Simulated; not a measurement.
Polarisabilities and homonuclear dispersion coefficients (atomic units). Calculated with a radial shooting solver on a logarithmic mesh with Libxc functionals: scalar-relativistic Kohn-Sham, LDA (Slater exchange, Perdew-Wang correlation), spin-unpolarised, spherical densities, finite nucleus; Fermi nuclear charge, rms radius of each element as measured or else 0.836 A^(1/3) + 0.57 fm. Response by self-consistent Sternheimer equations with the Hartree and adiabatic LDA kernel, the relativistic mass of each level held fixed and spin-orbit coupling left out. For heavy and open-shell atoms this level of theory can miss by tens of per cent. "Uncoupled" leaves out the induced potential. Quadrupole and octupole values are given only where no p, d or f shell is open.

species      configuration  alpha1 (bohr^3)  alpha1, uncoupled  alpha2 (bohr^5)  alpha3 (bohr^7)     C6     C8  recommended alpha1
H                      1s1            7.542              7.575            39.67            510.3  13.46  391.5   4.50711 +/- 3e-05
Am            [Rn] 5f7 7s2            132.4              286.2                -                -      -      -          131 +/- 25
Nb+               [Kr] 4d4            30.60              44.96                -                -  198.2      -                   -
As+      [Ar] 3d10 4s2 4p2            16.88              26.07                -                -  102.7      -                   -
Sr2+                  [Kr]            5.933              9.381            18.03            115.3  29.52  501.7                   -
Co            [Ar] 3d7 4s2            48.27              88.41                -                -  397.4      -            55 +/- 4

Recommended values: Schwerdtfeger and Nagle, table of static dipole polarisabilities (2023 update), measured or computed.

Beside tabulated values, note that spin-unpolarised runs miss the spin-polarisation part of the exchange energy of open shells.

Run times: 6 timed runs behind this took 0.06 to 1.1 s of wall time each (median 0.36 s), on one thread (processor not recorded).
